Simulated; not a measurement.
Po II, 83 electrons, occupied as [Xe] 4f14 5d9.5 6s2 6p3.5 (fractional occupations, a model configuration). All-electron calculation, Dirac Kohn-Sham, PBEsol, spin-unpolarised, spherical densities, finite nucleus; open shells fill j = l - 1/2 first; Fermi nuclear charge, rms radius 5.5628 fm. Program: a radial shooting solver on a logarithmic mesh with Libxc functionals.

Spin-orbit splittings of the eigenvalues, e(l+1/2) - e(l-1/2), with zeta = 2 splitting/(2l+1) and mean radii in bohr:

shell	occ.	splitting (eV)	zeta (eV)	<r> j=l-1/2	<r> j=l+1/2
2p	6	2455	1637	0.05292	0.06209
3p	6	551.5	367.6	0.1587	0.1754
3d	10	116.5	46.60	0.1521	0.1571
4p	6	136.9	91.28	0.3705	0.4054
4d	10	25.56	10.22	0.4080	0.4190
4f	14	5.981	1.709	0.4260	0.4320
5p	6	27.36	18.24	0.8576	0.9444
5d	9.5	3.520	1.408	1.143	1.181
6p	3.5	2.966	1.977	2.367	2.666

The calculation behind this took 0.15 s of wall time on one thread (processor not recorded).
